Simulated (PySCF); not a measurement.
From one molecule to another.

First species: C5H5F3N2.
SMILES: `FC(F)(Cc1c[nH]nc1)F`

Second species: C₃H₄N₂O.
Numbering: `[H]/[N:4]=[C:3](/[O:2][CH3:1])[C:5]#[N:6]` (hydrogens: H7, H8, H9 on C1; H10 on N4)

Levels: B3LYP/def2-SVPD for dipole moment, HOMO energy, LUMO energy, HOMO–LUMO gap, static isotropic polarisability and electronic spatial extent ⟨r²⟩ about the centre of nuclear charge; TDDFT B3LYP/def2-SVPD for lowest singlet excitation; TDA B3LYP/def2-SVPD for lowest triplet excitation (Tamm–Dancoff); GFN2-xTB for rotational constant A and rotational constant C. Geometries: GFN2-xTB. Each structure is a single optimised conformer of the isolated species, non-relativistic unless stated; the electronic structure was computed with PySCF and density fitting.

Dipoles, sizes and rotational constants follow the conformer. The torsions of the flexible species, by atom-mapped SMILES:
- `[F:1][C:2]([F:3])([F:4])[CH2:5][c:6]1[cH:7][n:8][nH:9][cH:10]1`: F1–C2–C5–C6 180°, C2–C5–C6–C7 -107°
- `[H]/[N:4]=[C:3](/[O:2][CH3:1])[C:5]#[N:6]`: C1–O2–C3–N4 0°

```tsv
property	column X	column Y
dipole moment	3.02 D	2.66 D
HOMO energy	-8.53 eV	-7.22 eV
LUMO energy	-1.94 eV	-0.21 eV
HOMO–LUMO gap	6.59 eV	7.01 eV
lowest singlet excitation	5.25 eV	6.50 eV
lowest triplet excitation (Tamm–Dancoff)	4.26 eV	4.67 eV
static isotropic polarisability	53.0 au	72.0 au
electronic spatial extent ⟨r²⟩ about the centre of nuclear charge	589 bohr²	1461 bohr²
rotational constant A	9.759 GHz	3.292 GHz
rotational constant C	1.978 GHz	0.751 GHz
```

Which column belongs to which species?

Column X is the second species and column Y the first. The first has 15 atoms and 76 electrons, the second 10 and 44.

How does each property change from the first species to the second?

dipole moment +0.36 D; HOMO energy -1.31 eV; LUMO energy -1.73 eV; HOMO–LUMO gap -0.42 eV; lowest singlet excitation -1.25 eV; lowest triplet excitation (Tamm–Dancoff) -0.41 eV; static isotropic polarisability -19.0 au; electronic spatial extent ⟨r²⟩ about the centre of nuclear charge -872 bohr²; rotational constant A +6.467 GHz; rotational constant C +1.227 GHz.

On the first: The polarisability is 10.66 Å³ as a volume (1 au = 0.148185 Å³), or 0.95 au for each of the 76 electrons. A dipole of 2.66 D is allowed in C1, and pure rotational transitions are dipole-allowed.

On the second: The vertical singlet–triplet gap S1 − T1 is 0.99 eV (TDDFT singlet less Tamm–Dancoff triplet; S1: HOMO−1→LUMO, weight 0.99; T1: HOMO→LUMO, weight 0.92). The 8 singlets span 5.25 to 7.72 eV, and their oscillator strengths add up to 0.17.

Of two timed runs behind this (TDDFT B3LYP/def2-SVPD; inputs of 10 to 15 atoms), the shorter took 13 s of wall time and the longer 42 s, on one thread of Arm Neoverse V1 (where recorded). Some hosts were shared with other jobs.
